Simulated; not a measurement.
Values are calculated unless marked as measured or tabulated.
Question: Orbital eigenvalues (eV) of neutral actinium, [Rn] 6d1 7s2, of relativity; Dirac values are averaged over j with weights 2j + 1. Spin-unpolarised spherical Kohn-Sham, PBE, point nucleus unless stated (finite: rms radius 5.6697 fm), a radial shooting solver on a logarithmic mesh with Libxc functionals. A level marked "c x" has the speed of light scaled by that factor and shares open shells by 2j + 1; other Dirac levels either fill j = l - 1/2 first or share by 2j + 1.

shell  non-rel.
3d      -3252.9
4s      -985.26
4p      -865.07
4d      -641.60
4f      -333.82
5s      -210.12
5p      -165.15
5d      -87.660
6s      -32.421
6p      -20.166
6d      -3.6456
7s      -3.3219

Give the values at the level "Dirac, 2j+1 shares".

Answer: 
shell  Dirac, 2j+1 shares  change of magnitude (%)
3d                -3222.1                    -0.95
4s                -1220.6                   +23.89
4p                -946.84                    +9.45
4d                -626.85                    -2.30
4f                -299.18                   -10.38
5s                -261.54                   +24.47
5p                -177.87                    +7.70
5d                -79.645                    -9.14
6s                -40.347                   +24.45
6p                -20.605                    +2.17
6d                -2.2519                   -38.23
7s                -3.9480                   +18.85

Run times: of two timed runs behind this, the shorter took 0.17 s of wall time and the longer 0.28 s, on one thread (processor not recorded).
